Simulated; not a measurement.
Reaction (formal loss of a carbene): `NCBF` → `NBF` + `[CH2]` (triplet)

Isolated molecules relaxed with PBE0-D4/def2-TZVP; ΔE leaves out vibrations. CCSD(T)/CBS adds triple-zeta CCSD(T) − MP2 to the extrapolated MP2 energy (def2 sets, frozen cores). This one scheme is used for every species. DFT in def2-TZVPP. HSE06 is defined as in plane-wave codes. Triplets are unrestricted, without spin–orbit coupling. Each species was taken in one conformer, which may not be the lowest.

`NCBF`:

```xyz
9

N     0.398    0.845    0.958
C    -0.115   -0.365    0.350
B     0.067   -0.467   -1.191
F     0.446    0.595   -1.888
H     0.016    0.999    1.880
H     0.194    1.659    0.394
H    -1.200   -0.547    0.506
H     0.363   -1.249    0.796
H    -0.168   -1.470   -1.806
```

`NBF`:

```xyz
6

N     0.309    0.566    0.338
B    -0.320   -0.504   -0.285
F     0.375   -1.264   -1.139
H    -0.167    1.167    0.987
H     1.274    0.802    0.178
H    -1.470   -0.766   -0.080
```

`[CH2]` (triplet):

```xyz
3

C     0.160    0.218   -0.054
H    -0.410   -0.099   -0.913
H     0.250   -0.119    0.967
```

```csv
level,ΔE (eV),difference from CCSD(T)/CBS
r2SCAN0-D4,2.44,-0.30
HSE06-D4,2.74,0.00
CAM-B3LYP-D4,2.69,-0.05
ωB97M-V,2.77,0.03
revPBE,2.55,-0.19
HF/def2-SVP,1.27,-1.47
HF/def2-TZVPP,1.23,-1.51
SCS-MP2/def2-TZVPP,2.73,-0.01
SCS-MP2/def2-QZVPP,2.82,0.08
MP2/CBS(def2),2.82,0.08
CCSD(T)/CBS,2.74,0
```

Largest T1 diagnostic among the species: 0.012.

The D4 term adds +0.09 eV with B3LYP and +0.05 eV with PBE0; it sums over pairs of atoms, weighted by their polarisabilities, and B3LYP, whose exchange is more repulsive, gets the larger term. At CCSD(T), def2-SVP lies −0.26 eV from the extrapolated value and def2-TZVPP −0.12 eV.

B3LYP here is the variant with VWN-RPA as its local correlation; programs differ in this.

CCSD(T)/CBS has its own doubt, a few kJ/mol and more with outer-core shells, so smaller differences from it don't rank the levels.

Wall times of runs on species here (3 to 9 atoms): CCSD(T)/def2-SVP single point (3 runs), 0.3 to 2.9 s each; CAM-B3LYP-D4/def2-TZVPP single point (3 runs), 0.51 to 3 s each; r2SCAN0-D4/def2-TZVPP single point (3 runs), 0.75 to 4.3 s each; wB97M-V/def2-TZVPP single point (3 runs), 1.6 to 10 s each; PBE0-D4/def2-TZVP vibrational analysis (3 runs), 1.9 to 99 s each; CCSD(T)/def2-QZVPP single point (2 runs), 5.5 s to 2.8 min each. They ran on 2 threads of AMD EPYC 7R13 or Arm Neoverse V1 (where recorded). Some hosts were shared, and the program was a development build.
